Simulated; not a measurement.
Computed with an electronic-structure code on PBE0-D4/def2-TZVP structures; ΔE is electronic, products minus reactants. CBS: MP2 limit from def2 TZ/QZ plus the TZ coupled-cluster correction, frozen cores. DFT in def2-TZVPP. Elements past krypton have def2 core potentials. For Sb outer-core shells are correlated without core-valence functions, which leaves a few kJ/mol of doubt a bond. One conformer a species, not always the lowest.

`[CH3][Al]([OH])[O][SiH3]` + `C[SiH]([SiH3])[SbH2]` → `[CH3][Al]([SiH3])[O][SiH3]` + `C[SiH](O)[SbH2]`  (redistribution)

| level | ΔE (eV) |
| --- | --- |
| PBE-D4 | 0.60 |
| ωB97M-V | 0.60 |

What does CCSD(T)/CBS give? (An estimate is asked.)

Computed: +0.62 eV. The listed levels differ from it by -0.02, -0.02 eV.

Largest T1 diagnostic among the species: 0.013.

In def2-TZVPP, CCSD(T) changes the Hartree–Fock value by +0.09 eV (the triples alone add +0.01 eV) and MP2 changes it by +0.14 eV. The D4 term adds +0.04 eV with B3LYP and +0.02 eV with PBE0; it sums over pairs of atoms, weighted by their polarisabilities, and B3LYP, whose exchange is more repulsive, gets the larger term.

B3LYP here is the variant with VWN-RPA as its local correlation; programs differ in this.

CCSD(T)/CBS has its own doubt, a few kJ/mol and more with outer-core shells, so smaller differences from it don't rank the levels.

Wall-clock times of runs on species here (11 to 14 atoms): PBE-D4/def2-TZVPP single point (4 runs), 2.3 to 6 s each; CCSD(T)/def2-TZVPP single point (4 runs), 97 s to 10 min each. They ran on 4 threads of various Arm Neoverse and Intel Xeon processors. The hosts were shared, so the times are rough. The program was a development build.
